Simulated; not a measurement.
Values are calculated unless marked as measured or tabulated.
All-electron atom: Es0.2+ in [Xe] 4f14 5d10 5f11 6s1.8 6p6 7s2 (fractional occupations, a model configuration). Level of theory: non-relativistic Kohn-Sham, LDA (Slater exchange, Perdew-Wang correlation), spin-unpolarised, spherical densities, point nucleus; relativity is left out, which matters for an element this heavy (a radial shooting solver on a logarithmic mesh with Libxc functionals).

Normalised radial functions P(r) = r R(r), r in bohr:

r	5p
0.002198	0.0109
0.003581	0.0270
0.005833	0.0640
0.009427	0.1388
0.01536	0.2687
0.02502	0.4109
0.04075	0.3679
0.06639	-0.1179
0.1082	-0.6038
0.1762	0.1307
0.287	0.8163
0.4676	-0.7649
0.7617	-1.3403
1.231	-0.3694
2.005	-0.0195
3.267	-0.0001
5.322	0.0000
8.669	0.0000
14.12	0.0000

5p: eigenvalue -242.67 eV, 3 radial nodes at r = 0.0608, 0.168, 0.387 bohr, <r> = 0.696 bohr, 90 % of the charge inside 0.988 bohr.

Timing: the calculation behind this needed 0.13 s on one thread (processor not recorded).
